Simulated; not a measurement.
Reactions of C$_{2}$H$_{5}$BS, SMILES `BC(=C)S`.

Isolated molecules relaxed with PBE0-D4/def2-TZVP; ΔE leaves out vibrations. CBS: MP2 limit from def2 TZ/QZ plus the TZ coupled-cluster correction, frozen cores. This one scheme is used for every species. DFT in def2-TZVPP. Elements past krypton have def2 core potentials. For Ge, I, Se outer-core shells are correlated without core-valence functions, which leaves a few kJ/mol of doubt a bond. Scalar relativity is left out up to krypton. Each species was taken in one conformer, which may not be the lowest.

```tsv
reaction	r2SCAN-D4 (kJ/mol)	MP2/CBS(def2) (kJ/mol)	B2PLYP (kJ/mol)	ωB97X-V (kJ/mol)
`BC(=C)S` + CH₃SH → `BC(=C)SC` + H₂S	-7	-8	-4	-5
`BC(=C)S` + `S[CH2][GeH3]` → `BS[CH2][GeH3]` + `C=CS`	-84	-79	-79	-78
`BC(=C)S` + HI → `C=C(S)I` + BH₃	90	70	85	86
`BC(=C)S` + NH₃ → `BN` + `C=CS`	-118	-112	-120	-118
`BC(=C)S` + `ClC1=CCO1` → `BC1=CCO1` + `C=C(S)Cl`	6	7	5	6
`BC(=C)S` + `BN` → `BNB` + `C=CS`	-70	-72	-74	-74
`BC(=C)S` + H₂O → `C=C(O)S` + BH₃	89	104	90	83
`BC(=C)S` + `CCO` → `BOCC` + `C=CS`	-123	-120	-127	-124
`BC(=C)S` + `CC[SeH]` → `B[Se]CC` + `C=CS`	-74	-73	-69	-68
`BC(=C)S` + `[OH][AlH][CH2]S` → `B[O][AlH][CH2]S` + `C=CS`	-111	-106	-115	-112
```

(1) Give the CCSD(T)/CBS values in the same order. (Estimate.)

Largest T1 diagnostic: 0.014, for `BC1=CCO1`.

Answers

(1) Computed: -7, -78, 80, -113, 4, -72, 99, -121, -72, -108 kJ/mol.

Wall-clock times of runs on species here (2 to 12 atoms): PBE0-D4/def2-TZVPP single point (24 runs), 0.2 to 19 s each; PBE0-D4/def2-TZVP vibrational analysis (20 runs), 0.8 s to 7.9 min each. They ran on 2 to 4 threads of various AMD EPYC, Arm Neoverse and Intel Xeon processors (where recorded). Some hosts were shared, and the program was a development build.
